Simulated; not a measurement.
Correlation energies from several functionals, in hartree. Species: C3+ [He] 2s1; Xe3+ [Kr] 4d10 5s2 5p3; Ra [Rn] 7s2. Calculated with a radial shooting solver on a logarithmic mesh with Libxc functionals: non-relativistic Kohn-Sham, exchange-only B88, spin-polarised, spherical densities, point nucleus. Every spin shell is full or empty, so the densities are truly spherical. Functionals are evaluated on that one density, not self-consistently.

| functional | C3+ | Xe3+ | Ra |
|---|---|---|---|
| PW92 | -0.20311 | -5.0059 | -9.1803 |
| Chachiyo | -0.19951 | -4.9410 | -9.0830 |
| PBE | -0.056302 | -2.7853 | -5.4244 |
| PBEsol | -0.072659 | -3.1517 | -6.0688 |
| LYP | -0.071269 | -2.6252 | -4.7543 |
| PW91 | -0.067556 | -3.0149 | -5.8169 |
| AM05 | -0.17774 | -4.6722 | -8.6598 |
| OP (B88) | -0.075874 | -2.5467 | -4.6588 |
| r2SCAN | -0.054750 | -2.8001 | -5.4866 |
| B95 | -0.073093 | -3.4275 | -6.7556 |
| Tao-Mo | -0.039186 | -2.6938 | -5.3055 |

Run times: 3 timed runs behind this took 0.08 to 0.32 s of wall time each, on one thread (processor not recorded).
